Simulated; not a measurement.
One change: `C[SiH2][GaH][Br]` becomes `C[SiH2][GaH][Cl]`.

PBE0-D4/def2-TZVP geometries, multiplicity 1. Each molecule was computed in one conformer, which needn't be the lowest.

Scalar relativity is left out up to krypton. Spin–orbit coupling is left out; it splits and shifts lone-pair levels of the heavy atoms by tenths of an eV.

```tsv
property	`C[SiH2][GaH][Br]`
HOMO–LUMO gap (B3LYP/def2-TZVPP) / eV	4.98
size of the dipole moment (PBE/def2-TZVPP) / D	1.96
ideal-gas entropy at 298 K and 1 bar (rigid rotor, harmonic PBE0-D4/def2-TZVP) / J/(mol·K)	394
HOMO–LUMO gap (PBE/def2-TZVPP) / eV	3.56
size of the dipole moment (B3LYP/def2-TZVPP) / D	2.10
zero-point energy (PBE0-D4/def2-TZVP) / kJ/mol	161.2
```

Problem. Give the same properties after the change, and the shifts. (An estimate is asked.)

Solution. The program gave:
```csv
property,`C[SiH2][GaH][Cl]`,shift
HOMO–LUMO gap (B3LYP/def2-TZVPP) / eV,5.15,0.17
size of the dipole moment (PBE/def2-TZVPP) / D,3.08,1.12
"ideal-gas entropy at 298 K and 1 bar (rigid rotor, harmonic PBE0-D4/def2-TZVP) / J/(mol·K)",382,-12
HOMO–LUMO gap (PBE/def2-TZVPP) / eV,3.70,0.14
size of the dipole moment (B3LYP/def2-TZVPP) / D,3.17,1.07
zero-point energy (PBE0-D4/def2-TZVP) / kJ/mol,162.0,0.8
```

With PBE0 the HOMO falls by 0.11 eV and the LUMO rises by 0.06 eV, so the gap widens by about 0.17 eV. PBE moves the HOMO by -0.09 eV and ωB97M-V by -0.11 eV. Dipoles are sizes alone; their direction can turn. Modes under 60 cm⁻¹, often nearly free rotors, make the harmonic entropy too high.

B3LYP here is the variant with VWN-RPA as its local correlation; programs differ in this.

Wall times of runs on species here (10 atoms): PBE0-D4/def2-TZVPP single point (2 runs), 3.9 to 6 s each; B97M-V/def2-TZVPP single point (2 runs), 8.5 to 14 s each; wB97M-V/def2-TZVPP single point (2 runs), 13 to 21 s each; PBE0-D4/def2-TZVP relaxation (2 runs), 1.7 to 2.1 min each; PBE0-D4/def2-TZVP vibrational analysis (2 runs), 3.1 to 4.2 min each. They ran on 2 to 4 threads of AMD EPYC 7B13 or Intel Xeon Platinum 8375C. The hosts were shared with other jobs. The program was a development build.
